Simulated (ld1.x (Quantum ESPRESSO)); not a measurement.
## Building the TM potential for boron (B) (PW91, scalar-relativistic).

Input for ld1.x (Quantum ESPRESSO) 7.5:

```
&input
   title='B', zed=5., rel=1, dft='PW91', iswitch=3,
   config='[He] 2s1.5 2p1.5 3d-2',
   nld=3, rlderiv=3.15, eminld=-3.0, emaxld=5.0, deld=0.02
 /
 &inputp
   pseudotype=2, tm=.true., lloc=1,
   nlcc=.true., rcore=0.70,
   file_pseudopw='B.UPF', file_wfcaegen='ae.wfc', file_wfcncgen='nc.wfc', file_beta='beta', file_chi='chi'
 /
3
2S  1  0   1.50   0.00  1.15  1.15  0.0
3D  3  2  -2.00   0.15  2.60  2.60  0.0
2P  2  1   1.50   0.00  2.90  2.90  0.0
 &test
   configts(1)='2s1.5 2p1.5'
 /
```

Command:

```bash
ld1.x < B.in > B.out
```

Output (shortened: banner, matrices, multipoles, cross overlaps and the repeated all-electron block are left out):

```
Program LD1 v.7.5
     --------------------------- All-electron run ----------------------------

     B
     scalar relativistic calculation

     atomic number is  5.00
     dft =PW91   lsd =0 sic =0 latt =0  beta=0.20 tr2=1.0E-14
     Exchange-correlation= PW91
                           (   1   4   2   2   0   0   0)
     mesh =1059 r(mesh) = 101.04461 a.u. xmin = -7.00 dx = 0.01250
     1 Ry =  13.60569312 eV, c = 137.03599908

     n l     nl                  e(Ry)          e(Ha)          e(eV)
     1 0     1S 1( 2.00)       -13.3375        -6.6688      -181.4660
     2 0     2S 1( 1.50)        -0.7155        -0.3578        -9.7353
     2 1     2P 1( 1.50)        -0.2855        -0.1428        -3.8847

     final scf error:  6.7E-15 reached in  28 iterations

     Etot =     -49.040726 Ry,     -24.520363 Ha,    -667.233075 eV

     Ekin =      48.868099 Ry,      24.434050 Ha,     664.884361 eV
     Encl =    -113.294421 Ry,     -56.647211 Ha,   -1541.449125 eV
     Eh   =      22.985641 Ry,      11.492820 Ha,     312.735572 eV
     Exc  =      -7.600045 Ry,      -3.800023 Ha,    -103.403883 eV

     normalization and overlap integrals

     s(1S/1S) =  1.000000  <r> =   0.3291  <r2> =    0.1472  r(max) =   0.2103
     s(2S/2S) =  1.000000  <r> =   1.9422  <r2> =    4.5505  r(max) =   1.5152
     s(2P/2P) =  1.000000  <r> =   2.2738  <r2> =    6.7230  r(max) =   1.5731

     ------------------------ End of All-electron run ------------------------

     --------------------- Generating NC pseudopotential ---------------------

      Generating local pot.: lloc=1, matching radius rcloc =   2.9000

      Computing core charge for nlcc:

       r > 0.71 : true rho core
       r < 0.71 : rho core = a sin(br)/r    a=   1.86  b=   3.75

      Integrated core pseudo-charge :   0.47

      Wfc   2S  rcut= 1.151  Using Troullier-Martins method

      Wfc   3D  rcut= 2.626  Using Troullier-Martins method

     ------------------- End of pseudopotential generation -------------------

     Computing logarithmic derivative in   3.14820
     Computing logarithmic derivative in   3.14820
     Computing the partial wave expansion
     R is outside the sphere for l=    0 j= 0.00
       no projector for channel:   1
     R is outside the sphere for l=    2 j= 0.00

     ---------------------- Testing the pseudopotential ----------------------

     B
     scalar relativistic calculation

     atomic number is  5.00   valence charge is  3.00
     dft =PW91   lsd =0 sic =0 latt =0  beta=0.20 tr2=1.0E-14
     mesh =1059 r(mesh) = 101.04461 xmin = -7.00 dx = 0.01250

     n l     nl             e AE (Ry)        e PS (Ry)    De AE-PS (Ry)
     1 0     2S   1( 1.50)       -0.71553       -0.71553        0.00000
     2 1     2P   1( 1.50)       -0.28552       -0.28552        0.00000

     eps = 8.1E-16  iter = 14

     Etot =     -49.040726 Ry,     -24.520363 Ha,    -667.233075 eV
     Etotps =    -5.482387 Ry,      -2.741194 Ha,     -74.591679 eV

     Ekin =       2.770042 Ry,       1.385021 Ha,      37.688337 eV
     Encl =     -10.840980 Ry,      -5.420490 Ha,    -147.499051 eV
     Ehrt =       3.895302 Ry,       1.947651 Ha,      52.998285 eV
     Ecxc =      -2.164954 Ry,      -1.082477 Ha,     -29.455703 eV
     (Ecc =      -0.507714 Ry,      -0.253857 Ha,      -6.907806 eV)
     Epseu=       0.858203 Ry,       0.429102 Ha,      11.676452 eV

     ---------------------- End of pseudopotential test ----------------------
```

Generation and configuration tests took about 3.6 s on one core of a shared server CPU.

Transferability test of the new file with ld1.x, input:

```
&input
   title='B', zed=5., rel=1, dft='PW91', iswitch=2,
   config='[He] 2s1.5 2p1.5 3d-2'
 /
 &test
   file_pseudo='B.UPF', nconf=8,
   configts(1)='2s1.5 2p1.5',
   configts(2)='2s2 2p1',
   configts(3)='2s2 2p0',
   configts(4)='2s1 2p0',
   configts(5)='2s1 2p2',
   configts(6)='2s2 2p1.3',
   configts(7)='2s0 2p3',
   configts(8)='2s2 2p0.5'
 /
```

```bash
ld1.x < B.test.in > B.test.out
```

Pseudopotential blocks of its output, shortened (energy terms left out):

```
     ---------------------- Testing the pseudopotential ----------------------

     n l     nl             e AE (Ry)        e PS (Ry)    De AE-PS (Ry)
     1 0     2S   1( 1.50)       -0.71553       -0.71553        0.00000
     2 1     2P   1( 1.50)       -0.28552       -0.28552        0.00000

     eps = 1.1E-15  iter = 14

     Etot =     -49.040727 Ry,     -24.520363 Ha,    -667.233079 eV
     Etotps =    -5.482387 Ry,      -2.741194 Ha,     -74.591679 eV

     ---------------------- End of pseudopotential test ----------------------

          ---------------------- Testing the pseudopotential ----------------------

     n l     nl             e AE (Ry)        e PS (Ry)    De AE-PS (Ry)
     1 0     2S   1( 2.00)       -0.69727       -0.69488       -0.00239
     2 1     2P   1( 1.00)       -0.26844       -0.26723       -0.00121

     eps = 6.5E-15  iter = 13

     Etot =     -49.255460 Ry,     -24.627730 Ha,    -670.154672 eV
     Etotps =    -5.696823 Ry,      -2.848411 Ha,     -77.509221 eV
     dEtot_ae =      -0.214733 Ry
     dEtot_ps =      -0.214435 Ry,   Delta E=      -0.000298 Ry

     ---------------------- End of pseudopotential test ----------------------

          ---------------------- Testing the pseudopotential ----------------------

     n l     nl             e AE (Ry)        e PS (Ry)    De AE-PS (Ry)
     1 0     2S   1( 2.00)       -1.43743       -1.42519       -0.01224  !
     2 1     2P   1( 0.00)       -0.98586       -0.96711       -0.01874  !

     eps = 5.6E-15  iter =  9

     Etot =     -48.647741 Ry,     -24.323871 Ha,    -661.886240 eV
     Etotps =    -5.095942 Ry,      -2.547971 Ha,     -69.333828 eV
     dEtot_ae =       0.392985 Ry
     dEtot_ps =       0.386445 Ry,   Delta E=       0.006540 Ry

     ---------------------- End of pseudopotential test ----------------------

          ---------------------- Testing the pseudopotential ----------------------

     n l     nl             e AE (Ry)        e PS (Ry)    De AE-PS (Ry)
     1 0     2S   1( 1.00)       -2.31644       -2.29359       -0.02285  !
     2 1     2P   1( 0.00)       -1.87587       -1.81785       -0.05802  !

     eps = 2.8E-15  iter =  8

     Etot =     -46.775885 Ry,     -23.387942 Ha,    -636.418335 eV
     Etotps =    -3.241183 Ry,      -1.620591 Ha,     -44.098537 eV
     dEtot_ae =       2.264842 Ry
     dEtot_ps =       2.241205 Ry,   Delta E=       0.023637 Ry

     ---------------------- End of pseudopotential test ----------------------

          ---------------------- Testing the pseudopotential ----------------------

     n l     nl             e AE (Ry)        e PS (Ry)    De AE-PS (Ry)
     1 0     2S   1( 1.00)       -0.73202       -0.73448        0.00246
     2 1     2P   1( 2.00)       -0.30119       -0.30245        0.00126

     eps = 1.7E-15  iter = 14

     Etot =     -48.825498 Ry,     -24.412749 Ha,    -664.304740 eV
     Etotps =    -5.266862 Ry,      -2.633431 Ha,     -71.659309 eV
     dEtot_ae =       0.215229 Ry
     dEtot_ps =       0.215525 Ry,   Delta E=      -0.000296 Ry

     ---------------------- End of pseudopotential test ----------------------

          ---------------------- Testing the pseudopotential ----------------------

     n l     nl             e AE (Ry)        e PS (Ry)    De AE-PS (Ry)
     1 0     2S   1( 2.00)       -0.52192       -0.51948       -0.00245
     2 1     2P   1( 1.30)       -0.10452       -0.10372       -0.00081

     eps = 8.5E-15  iter = 15

     Etot =     -49.310669 Ry,     -24.655334 Ha,    -670.905825 eV
     Etotps =    -5.751747 Ry,      -2.875874 Ha,     -78.256511 eV
     dEtot_ae =      -0.269942 Ry
     dEtot_ps =      -0.269360 Ry,   Delta E=      -0.000582 Ry

     ---------------------- End of pseudopotential test ----------------------

          ---------------------- Testing the pseudopotential ----------------------

     n l     nl             e AE (Ry)        e PS (Ry)    De AE-PS (Ry)
     1 0     2S   1( 0.00)       -0.76102       -0.76851        0.00749  !
     2 1     2P   1( 3.00)       -0.32924       -0.33313        0.00390

     eps = 5.5E-15  iter = 14

     Etot =     -48.394118 Ry,     -24.197059 Ha,    -658.435515 eV
     Etotps =    -4.833092 Ry,      -2.416546 Ha,     -65.757566 eV
     dEtot_ae =       0.646609 Ry
     dEtot_ps =       0.649295 Ry,   Delta E=      -0.002686 Ry

     ---------------------- End of pseudopotential test ----------------------

          ---------------------- Testing the pseudopotential ----------------------

     n l     nl             e AE (Ry)        e PS (Ry)    De AE-PS (Ry)
     1 0     2S   1( 2.00)       -1.04188       -1.03765       -0.00424
     2 1     2P   1( 0.50)       -0.59808       -0.59278       -0.00529  !

     eps = 1.5E-15  iter = 12

     Etot =     -49.041485 Ry,     -24.520742 Ha,    -667.243394 eV
     Etotps =    -5.484203 Ry,      -2.742102 Ha,     -74.616385 eV
     dEtot_ae =      -0.000758 Ry
     dEtot_ps =      -0.001816 Ry,   Delta E=       0.001058 Ry

     ---------------------- End of pseudopotential test ----------------------
```
